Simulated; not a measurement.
The numbers below are computed, except where a source is named.
Problem. Neutral roentgenium, [Rn] 5f14 6d10 7s1. Level of theory: non-relativistic Kohn-Sham, LDA (Slater exchange, Perdew-Wang correlation), spin-polarised, spherical densities, point nucleus (a radial shooting solver on a logarithmic mesh with Libxc functionals). Every spin shell is full or empty, so the densities are truly spherical. Functionals are evaluated on that one density, not self-consistently. Rank these exchange functionals by their error against the exact value of the orbitals, and give that value: LDA, B88, PBE, PBEsol, revPBE, RPBE, WC, B86b, G96, EV93, TPSS, revTPSS, SCAN, MVS.

Solution. Exact: -586.797 hartree. From best to worst, with 100 (|E| - |E exact|)/|E exact| (equal figures are ties): MVS 0.00, B88 +0.03, B86b -0.05, SCAN -0.05, RPBE -0.26, revPBE -0.28, PBE -0.35, G96 +0.46, TPSS -0.52, WC -0.56, EV93 -0.61, revTPSS -0.89, PBEsol -1.59, LDA -3.29.

Time and hardware: the calculation behind this needed 0.53 s (wall time) on one thread (processor not recorded).
